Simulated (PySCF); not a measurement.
Choosing a molecule for a target property.

Species are written as SMILES; each is one conformer at its optimised geometry, gas phase, non-relativistic unless stated; the electronic structure was computed with PySCF and density fitting.

Dipoles, sizes and rotational constants follow the conformer. The torsions of the flexible species, by atom-mapped SMILES:
- `[CH3:1][CH2:2][O:3][CH2:4][SiH2:5][NH:6][CH3:7]`: C1–C2–O3–C4 180°, C2–O3–C4–Si5 178°, O3–C4–Si5–N6 58°, C4–Si5–N6–C7 180°
- `[CH3:1][C@@:2]1([F:3])[CH:4]=[CH:5][CH:6]=[C:7]1[CH:8]([F:9])[F:10]`: C6–C7–C8–F9 -12°
- `[CH3:1][SiH2:2][c:3]1[n:4][o:5][cH:6][c:7]1[O:8][SiH3:9]`: C1–Si2–C3–N4 0°, C6–C7–O8–Si9 0°
- `[CH2:1]=[CH:2][C@@:3]([F:4])([C:5]#[C:6][CH3:7])[CH:8]([F:9])[F:10]`: C1–C2–C3–F4 -1°, C2–C3–C8–F9 -70°
- `[CH3:1][S:2][CH2:3][C:4]#[C:5][Si@@H:6]([OH:7])[S:8][CH3:9]`: C1–S2–C3–C4 63°, C5–Si6–S8–C9 57°, H–O7–Si6–C5 86°

(1) Wanted: HOMO–LUMO gap below 6.2 eV (PBE0/pcSseg-1) and smallest rotational constant below 0.84 GHz (GFN2-xTB), at GFN2-xTB geometries. Which candidate meets both?
A. `CC(C)(C)C#CC1=CC[SiH2]1`
B. `C[SiH2]C1=NOC=C1O[SiH3]`
C. `CCOC[SiH2]NC`
D. `C[C@@]1(F)C=CC=C1C(F)F`

(2) Wanted: HOMO energy between -7.4 eV and -6.9 eV (PBE0/pcSseg-1) and dipole moment above 1.3 D (PBE0/pcSseg-1), at GFN2-xTB geometries. Which candidate meets both?
A. `CSCC#C[Si@@H](O)SC`
B. `CCOC[SiH2]NC`
C. `C1(C(F)F)=CC=C[C@@]1(C)F`
D. `C=C[C@@](F)(C#CC)C(F)F`

Results:

(1) A. Computed values:
```csv
species,HOMO–LUMO gap,smallest rotational constant
C[C@@]1(F)C=CC=C1C(F)F,5.25 eV,0.895 GHz
CC(C)(C)C#CC1=CC[SiH2]1,5.89 eV,0.419 GHz
C[SiH2]C1=NOC=C1O[SiH3],6.61 eV,0.531 GHz
CCOC[SiH2]NC,7.53 eV,0.781 GHz
```

(2) C. Computed values:
```
                 species  HOMO energy  dipole moment
  C=C[C@@](F)(C#CC)C(F)F     -7.81 eV         2.65 D
C1(C(F)F)=CC=C[C@@]1(C)F     -7.07 eV         2.34 D
      CSCC#C[Si@@H](O)SC     -6.67 eV         1.70 D
            CCOC[SiH2]NC     -6.52 eV         0.94 D
```

Time and hardware: 6 timed runs behind this (PBE0/pcSseg-1 NMR shielding; inputs of 17 to 24 atoms) needed 28 s to 2.4 min of wall time each (median 61 s), on one thread of various Arm Neoverse and Intel Xeon processors. The hosts were shared with other jobs, which can slow a run.
